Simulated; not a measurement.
Values are calculated unless marked as measured or tabulated.
All-electron atom: neutral erbium in [Xe] 4f12 6s2.

Code: a radial shooting solver on a logarithmic mesh with Libxc functionals. Model: Dirac Kohn-Sham, PBE, spin-unpolarised, spherical densities, finite nucleus; open shells are shared between the two j in proportion to 2j + 1; Fermi nuclear charge, rms radius 5.2516 fm.

Energy parts (hartree):
| part | energy |
|---|---|
| total | -13098.3732 |
| kinetic | 14454.0407 |
| electron-nucleus | -32407.0612 |
| Hartree | 5133.9032 |
| exchange-correlation | -279.2559 |

Orbitals (lengths in bohr, moments of r in powers of bohr; r(90%) holds 90 % of the orbital's charge):
orbital     occ.  eigenvalue (hartree)  r(90%)
1s1/2          2             -2105.515  0.0369
2s1/2          2             -353.5292   0.134
2p1/2          2             -336.7662   0.118
2p3/2          4             -303.0725   0.128
3s1/2          2             -79.21034   0.330
3p1/2          2             -71.84597   0.323
3p3/2          4             -64.76918   0.342
3d3/2          4             -52.16133   0.314
3d5/2          6             -50.61469   0.319
4s1/2          2             -15.62389   0.730
4p1/2          2             -12.67937   0.753
4p3/2          4             -11.08715   0.799
4d3/2          4              -6.23872   0.869
4d5/2          6              -5.94938   0.885
5s1/2          2              -1.90184    1.82
5p1/2          2              -1.10975    2.10
5p3/2          4              -0.91336    2.27
6s1/2          2              -0.14087    5.99
4f5/2    5.14286              -0.13770    1.44
4f7/2    6.85714              -0.09792    1.49

The highest occupied level is 4f7/2 at -2.664 eV. The electron density at the nucleus is 8.728e+05 e/bohr^3.

Timing: the run behind this took 0.2 s on one thread (processor not recorded).
